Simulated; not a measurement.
Results of a calculation; reference values are marked as such.
U, configuration [Rn] 5f3 6d1 7s2 (the NIST ground configuration). Level of theory: non-relativistic Kohn-Sham, LB94 model potential, spin-unpolarised, spherical densities, point nucleus; relativity is left out, which matters for an element this heavy (a radial shooting solver on a logarithmic mesh with Libxc functionals).

Normalised radial functions P(r) = r R(r), r in bohr:

| r | 6p | 7s |
|---|---|---|
| 0.0005464 | 0.0002 | 0.0061 |
| 0.0007524 | 0.0004 | 0.0082 |
| 0.001045 | 0.0008 | 0.0111 |
| 0.001438 | 0.0015 | 0.0147 |
| 0.001981 | 0.0029 | 0.0192 |
| 0.00275 | 0.0053 | 0.0247 |
| 0.003787 | 0.0096 | 0.0307 |
| 0.005215 | 0.0171 | 0.0363 |
| 0.007239 | 0.0299 | 0.0400 |
| 0.00997 | 0.0497 | 0.0389 |
| 0.01373 | 0.0784 | 0.0295 |
| 0.01906 | 0.1154 | 0.0079 |
| 0.02625 | 0.1492 | -0.0237 |
| 0.03644 | 0.1570 | -0.0558 |
| 0.05018 | 0.1045 | -0.0632 |
| 0.0691 | -0.0250 | -0.0237 |
| 0.09592 | -0.1812 | 0.0536 |
| 0.1321 | -0.2065 | 0.0909 |
| 0.1819 | 0.0046 | 0.0152 |
| 0.2525 | 0.2834 | -0.1114 |
| 0.3478 | 0.2149 | -0.0858 |
| 0.4789 | -0.2276 | 0.1047 |
| 0.6648 | -0.4571 | 0.1685 |
| 0.9156 | -0.0286 | -0.0597 |
| 1.261 | 0.6289 | -0.2775 |
| 1.75 | 0.8600 | -0.1406 |
| 2.41 | 0.6031 | 0.2487 |
| 3.319 | 0.2453 | 0.5247 |
| 4.608 | 0.0534 | 0.5042 |
| 6.346 | 0.0060 | 0.3032 |
| 8.739 | 0.0003 | 0.1080 |
| 12.13 | 0.0000 | 0.0185 |

6p: eigenvalue -26.454 eV, 4 radial nodes at r = 0.0656, 0.181, 0.412, 0.928 bohr, <r> = 1.89 bohr, 90 % of the charge inside 2.71 bohr. 7s: eigenvalue -6.141 eV, 6 radial nodes at r = 0.0208, 0.0770, 0.189, 0.407, 0.858, 1.98 bohr, <r> = 4.41 bohr, 90 % of the charge inside 6.44 bohr.

The calculation behind this took 4 s (wall time) on one thread (processor not recorded).
